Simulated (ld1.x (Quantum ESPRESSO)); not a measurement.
# Which change was made? (Th, TM)

| Property | Result |
| --- | --- |
| Element | Th |
| Generator | ld1.x (Quantum ESPRESSO) 7.5 |
| Type | norm-conserving Troullier–Martins (Kleinman–Bylander form) |
| Functional | PBE |
| Relativity | scalar-relativistic |
| Frozen core | [Rn] |
| Valence charge | 4 |
| Reference configuration | 5f0 6d2 7s1 7p0 (charge +1) |
| Partial waves | 7s (bound): rc 3.40 bohr; 7p (bound, empty): rc 3.35 bohr; 6d (bound): rc 2.50 bohr; 5f (bound, empty): rc 1.35 bohr |
| Local potential | all-electron potential smoothed inside 2.65 bohr (lloc = -2) |
| Core correction | Bessel-smoothed model core inside 0.85 bohr |

Cutoffs, loose and tight: the cutoffs (Ry, on a coarse ladder) from which the occupation-weighted sum of valence levels, in a spherical-Bessel basis at the reference potential, stays within 10 and 1 mRy of its value at 400 Ry. They do not see the model core or the augmentation charge, which bear on the density cutoff. Test errors are all-electron minus pseudo excitation energies from the reference, over the configurations 5f0 6d2 7s2 7p0; 5f0 6d2 7s0 7p0; 5f0 6d1 7s0 7p0; 5f0 6d3 7s0 7p0; 5f1 6d1 7s1 7p0; 5f1 6d1 7s2 7p0; 5f0 6d2 7s0 7p1; variants that change the core or the reference have their own tests. The largest error is taken over the tests solved by every variant that gives reliable tests at all, those not shown here included: 5f0 6d1 7s0 7p0; 5f0 6d2 7s0 7p0; 5f0 6d2 7s0 7p1; 5f0 6d3 7s0 7p0.

The base gives: outcome: generated; cutoff, loose: 8 Ry; cutoff, tight: 18 Ry; bound ghosts: s, p; largest test error (meV): -199.

(1) After one change the result is: outcome: failed: run_pseudo: Errors in PS-KS equation. Which change was it?
A. reference 5f0 6d2 7s2 7p0
B. wave 7s (bound): rc 3.40 bohr becomes 7s (bound): rc 2.10 bohr
C. core [Xe] 4f14 5d10, valence charge 12; reference 5f0 6s2 6p6 6d2 7s2 7p0; waves now 6s (bound): rc 2.20 bohr; 6d (bound): rc 4.00 bohr; 5f (bound): rc 1.45 bohr; 6p (bound): rc 2.85 bohr; local potential the p channel; core correction Bessel-smoothed model core inside 1.40 bohr

Results:

(1) C. The others give: wave 7s (bound): rc 3.40 bohr becomes 7s (bound): rc 2.10 bohr → outcome: generated; cutoff, loose: 100 Ry; cutoff, tight: 200 Ry; bound ghosts: s, p; largest test error (meV): -350 | reference 5f0 6d2 7s2 7p0 → outcome: generated; cutoff, loose: 8 Ry; cutoff, tight: 18 Ry; bound ghosts: s; largest test error (meV): -247 over the solved tests; 2 of 7 tests not solved or not reliable.

Run times: 4 timed runs behind this (1 unconverged or failed) lasted 1.6 to 7 s of wall time each, on one thread (processor not recorded).
